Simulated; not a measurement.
Computed with an electronic-structure code on PBE0-D4/def2-TZVP structures; ΔE is electronic, products minus reactants. CCSD(T)/CBS is the MP2 limit (def2-TZVPP, def2-QZVPP) plus CCSD(T) − MP2 in def2-TZVPP, frozen cores. def2 core potentials past Kr. For Sn outer-core shells are correlated without core-valence functions, which leaves a few kJ/mol of doubt a bond. One conformer a species, not always the lowest.

Reaction (substitution at a C–Sn bond): `[CH3][Sn]([F])([F])[C]#N` + `C=C[Si](N)(O)Cl` → `C=C[Si](N)(Cl)OC` + `N#[C][SnH]([F])[F]`

```tsv
level	ΔE (kcal/mol)
HF/def2-TZVPP	21.4
CCSD/CBS(def2)	25.5
```

What does CCSD(T)/CBS give? (Estimate.)

Computed: +25.8 kcal/mol. The listed levels differ from it by -4.4, -0.3 kcal/mol.

Largest T1 diagnostic among the species: 0.015.

In def2-TZVPP, CCSD(T) changes the Hartree–Fock value by +3.1 kcal/mol (the triples alone add +0.3 kcal/mol) and MP2 changes it by +5.1 kcal/mol.

CCSD(T)/CBS has its own doubt, a few kJ/mol and more with outer-core shells, so smaller differences from it don't rank the levels.

Wall times of runs on species here: PBE0-D4/def2-TZVP vibrational analysis (2 runs), 62 s to 1.9 min each. They ran on 2 threads of AMD EPYC 7R13 (where recorded), plus one NVIDIA H100 GPU for one of the runs. Some shared hosts and GPUs; development build.
